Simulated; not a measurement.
Tb, configuration [Kr] 4d10 4f9.5 5s2 5p5.5 6s2 (fractional occupations, a model configuration).

All-electron calculation, scalar-relativistic Kohn-Sham, PBE, spin-unpolarised, spherical densities, finite nucleus; Fermi nuclear charge, rms radius 5.06 fm. Program: a radial shooting solver on a logarithmic mesh with Libxc functionals.

Energy parts (eV):
total: -318580.31
kinetic: 342830.44
electron-nucleus: -778598.83
Hartree: 124152.23
exchange-correlation: -6964.16

Orbitals (lengths in bohr, moments of r in powers of bohr):
| orbital | occ. | eigenvalue (eV) | <r^2> |
|---|---|---|---|
| 1s | 2 | -51850.94 | 0.0006317 |
| 2s | 2 | -8594.411 | 0.009888 |
| 2p | 6 | -7637.467 | 0.007987 |
| 3s | 2 | -1904.753 | 0.06546 |
| 3p | 6 | -1609.554 | 0.06568 |
| 3d | 10 | -1224.808 | 0.05506 |
| 4s | 2 | -375.9842 | 0.3313 |
| 4p | 6 | -278.8597 | 0.3750 |
| 4d | 10 | -145.5242 | 0.4534 |
| 4f | 9.5 | -2.0352 | 1.283 |
| 5s | 2 | -47.2137 | 1.996 |
| 5p | 5.5 | -24.7137 | 2.846 |
| 6s | 2 | -3.7407 | 19.64 |

The highest occupied level is 4f at -2.035 eV. The density falls to 0.001 e/bohr^3 at r = 5.20 bohr. Summed over all electrons, <r^2> = 79.71 bohr^2, which gives a Langevin (diamagnetic) susceptibility term of -63.1 x 10^-6 cm^3/mol. The electron density at the nucleus is 7.203e+05 e/bohr^3 (large components only).

The calculation behind this took 0.17 s (wall time) on one thread (processor not recorded).
